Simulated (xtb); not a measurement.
Input file for xtb: GFN2-xTB on H6InN (SMILES N.[InH3]), a point of a bond scan (R = 1.741 Å).

```
$ xtb mol.xyz --gfn 2 --sp --chrg 0 --uhf 0
8

In    -0.31955275    -0.04954558     0.23611155
H      0.53990226    -0.80253551     1.55008233
H     -0.72353603     1.64023886     0.35273930
H     -1.21100691    -1.05393768    -0.87234772
N      1.61916781     0.25104651    -1.19637280
H      1.35600044     0.69551979    -2.06912962
H      2.04781425    -0.64205645    -1.41350722
H      2.31473594     0.83317866    -0.74269321
```

The head of its log:

```
[...]
           -------------------------------------------------
          |                Calculation Setup                |
           -------------------------------------------------



           -------------------------------------------------
          |                 G F N 2 - x T B                 |
           -------------------------------------------------

        Reference                      10.1021/acs.jctc.8b01176
      * Hamiltonian:
        H0-scaling (s, p, d)           1.850000    2.230000    2.230000
        zeta-weighting                 0.500000
      * Dispersion:
        s8                             2.700000
        a1                             0.520000
        a2                             5.000000
        s9                             5.000000
      * Repulsion:
        kExp                           1.500000    1.000000
        rExp                           1.000000
      * Coulomb:
        alpha                          2.000000
        third order                    shell-resolved
        anisotropic                    true
        a3                             3.000000
        a5                             4.000000
        cn-shift                       1.200000
        cn-exp                         4.000000
        max-rad                        5.000000


          ...................................................
          :                      SETUP                      :
          :.................................................:
          :  # basis functions                  20          :
          :  # atomic orbitals                  19          :
          :  # shells                           11          :
          :  # electrons                        14          :
          :  max. iterations                   250          :
          :  Hamiltonian                  GFN2-xTB          :
          :  restarted?                      false          :
          :  GBSA solvation                  false          :
          :  PC potential                    false          :
          :  electronic temp.          300.0000000     K    :
          :  accuracy                    1.0000000          :
          :  -> integral cutoff          0.2500000E+02      :
          :  -> integral neglect         0.1000000E-07      :
          :  -> SCF convergence          0.1000000E-05 Eh   :
          :  -> wf. convergence          0.1000000E-03 e    :
          :  Broyden damping             0.4000000          :
          :  net charge                          0          :
          :  unpaired electrons                  0          :
          ...................................................

 iter      E             dE          RMSdq      gap      omega  full diag
   1     -7.0674873 -0.706749E+01  0.612E+00    4.36       0.0  T
   2     -7.2109646 -0.143477E+00  0.126E+01    5.81       1.0  T
```

**Question.** Predict the final total energy.

**Answer.** -7.1520 hartree.
